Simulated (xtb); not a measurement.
Intended: C$_{2}$H$_{6}$S, charge +1, doublet, geometry from GFN2-xTB (a state made from the parent by changing its charge; the spin is typed, not shown lowest), xtb with GFN2-xTB with ALPB(water).

The xtb input:
```
$ xtb mol.xyz --gfn 2 --chrg 1 --uhf 1 --alpb water --json

# file mol.xyz
10

C    -1.43904182    0.84595927   -0.02512524
C    -0.62941912   -0.39779366   -0.25262934
S     1.12093642   -0.32276953    0.12537437
H    -2.47668716    0.65734324   -0.29457637
H    -1.08365230    1.68105082   -0.62984764
H    -1.41735694    1.16234491    1.01832992
H    -1.02183050   -1.25009889    0.32381392
H    -0.69358380   -0.73987672   -1.29740673
H     1.16889363    0.96455548    0.54022447
```

It wrote (shortened):

```
########################################################################
[ERROR] Program stopped due to fatal error
-2- reading geometry input 'mol.xyz' failed
-1- Error: Atom number missmatch in xyz file
 --> mol.xyz:1:1-2
  |
1 | 10
  | ^^ found 9 atoms in input
  |
########################################################################
```

Problem. Find the mistake and give the fix.

Solution. The first line of the XYZ file counts one atom too many. The program stops before any SCF cycle: `-1- Error: Atom number missmatch in xyz file`. Mend: give the true count.
```diff
 # file mol.xyz
-10
+9
```
The mended run converges to -10.17417 Eh.
